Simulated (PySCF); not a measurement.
A series of related molecules.

All values: PBE0/def2-SVPD (PySCF) at GFN2-xTB geometries, gas phase, one conformer each. Core orbitals are frozen in the response; Δα² is half the sum of the squared differences of the principal polarisabilities.

Question: Rank by HOMO–LUMO gap, highest first.
A. `FC(F)(F)CCC[SiH3]`
B. `FC(F)(Cl)CCC[SiH3]`
C. `FC(F)(F)CC[SiH2][SiH3]`

Answer: A (9.09 eV), B (8.93 eV), C (8.20 eV).

All values together:

```csv
SMILES,change,formula,μ (D),HOMO (eV),LUMO (eV),α (Å³),Δα (Å³),electrons,α per electron (Å³)
FC(F)(F)CCC[SiH3],parent,C4H9F3Si,2.41,-8.85,0.24,11.76,3.64,74,0.159
FC(F)(Cl)CCC[SiH3],F replaced by Cl,C4H9ClF2Si,2.29,-8.85,0.08,13.68,3.74,82,0.167
F[Si](F)(F)CCC[SiH3],C replaced by Si,C3H9F3Si2,3.07,-8.92,0.03,12.66,3.70,82,0.154
FC(F)(F)CC[SiH2][SiH3],C replaced by Si,C3H9F3Si2,2.23,-8.65,-0.45,14.28,3.48,82,0.174
```

Conformers: `[F:1][C:2]([F:3])([F:4])[CH2:5][CH2:6][CH2:7][SiH3:8]` with C2–C5–C6–C7 180°, C5–C6–C7–Si8 180°; `[F:1][C:2]([F:3])([Cl:4])[CH2:5][CH2:6][CH2:7][SiH3:8]` with F1–C2–C5–C6 -177°, C2–C5–C6–C7 177°, C5–C6–C7–Si8 180°; `[F:1][Si:2]([F:3])([F:4])[CH2:5][CH2:6][CH2:7][SiH3:8]` with Si2–C5–C6–C7 -61°, C5–C6–C7–Si8 -178°; `[F:1][C:2]([F:3])([F:4])[CH2:5][CH2:6][SiH2:7][SiH3:8]` with C2–C5–C6–Si7 178°, C5–C6–Si7–Si8 -61°.

Give the shifts from the parent, `FC(F)(F)CCC[SiH3]`.

```
                SMILES  change in μ (D)  change in HOMO (eV)  change in LUMO (eV)  change in mean α (Å³)
    FC(F)(Cl)CCC[SiH3]            -0.12                 0.00                -0.16                  +1.92
  F[Si](F)(F)CCC[SiH3]            +0.66                -0.07                -0.21                  +0.90
FC(F)(F)CC[SiH2][SiH3]            -0.18                +0.20                -0.69                  +2.52
```

Run times: 4 timed runs behind this (TDDFT PBE0/def2-SVPD; inputs of 17 atoms) needed 1.7 to 2.1 min of wall time each, on one thread of Arm Neoverse N1. The hosts were shared, so the times are rough.
